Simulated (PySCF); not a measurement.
C$_{6}$H$_{16}$N$_{2}$, charge -1, doublet, at the geometry of the source list (a state made from the parent by changing its charge; the spin is typed, not shown lowest) (in this run its highest filled SCF level lies above zero, so its values depend strongly on the basis, on diffuse functions most of all); MN15/STO-3G run with PySCF.

A correct input:

Here is a job for PySCF.
```python
from pyscf import gto, scf, dft

mol = gto.M(
    atom='''
C     2.41240000   -1.09460000    0.97750000
N     1.34980000   -0.27300000    0.44100000
C     1.86760000    0.93370000   -0.16730000
C     0.51700000   -1.04020000   -0.46510000
C    -0.68000000   -0.25830000   -1.01810000
N    -1.30650000    0.61790000   -0.04710000
C    -1.76190000   -0.09170000    1.12920000
C    -2.37730000    1.37450000   -0.65780000
H     2.98100000   -0.51240000    1.70130000
H     1.98200000   -1.95600000    1.48840000
H     3.10470000   -1.46230000    0.20110000
H     1.03490000    1.59190000   -0.39930000
H     2.44490000    0.73210000   -1.08520000
H     2.51830000    1.43740000    0.54630000
H     0.15820000   -1.91350000    0.08710000
H     1.09680000   -1.41460000   -1.33220000
H    -0.35230000    0.36710000   -1.85340000
H    -1.39960000   -0.99750000   -1.42300000
H    -0.89800000   -0.50100000    1.64530000
H    -2.26120000    0.61180000    1.79430000
H    -2.46660000   -0.90510000    0.88770000
H    -3.19590000    0.73580000   -1.03100000
H    -1.98270000    1.94980000   -1.49550000
H    -2.78580000    2.06820000    0.07570000
''',
    basis='sto-3g',
    charge=-1,
    spin=1,
    verbose=4,
)

mf = dft.UKS(mol)
mf.xc = 'mn15'
mf.kernel()
mf.analyze()
```

It converges to -341.05723 Eh.

Edit:
```diff
-H    -1.39960000   -0.99750000   -1.42300000
```

**Question.** What does the program do after this edit?

**Answer.** The line of atom 18 (H) was lost. The program stops before any SCF cycle: `RuntimeError: Electron number 66 and spin 1 are not consistent`.

Edit:
```diff
 ''',
-    basis='sto-3g',
+    basis='stoo-3g',
     charge=-1,
```

**Question.** What does the program do after this edit?

**Answer.** The basis name is misspelt as stoo-3g. The program stops before any SCF cycle: `pyscf.lib.exceptions.BasisNotFoundError: stoo-3g`.

Edit:
```diff
-H     0.15820000   -1.91350000    0.08710000
+Hh     0.15820000   -1.91350000    0.08710000
```

**Question.** Predict the outcome of the edited job.

**Answer.** The element symbol of atom 15 was typed as Hh. The program stops before any SCF cycle: `RuntimeError: Unsupported atom symbol HH`.

Edit:
```diff
-mf = dft.UKS(mol)
+mf = dft.RKS(mol)
 mf.xc = 'mn15'
```

**Question.** What does the program do after this edit?

**Answer.** A restricted method was typed for an open shell. The run ends without an error, but with the result of another method (restricted open-shell): -341.05680 Eh against -341.05723 Eh for the correct input (0.266 kcal/mol).
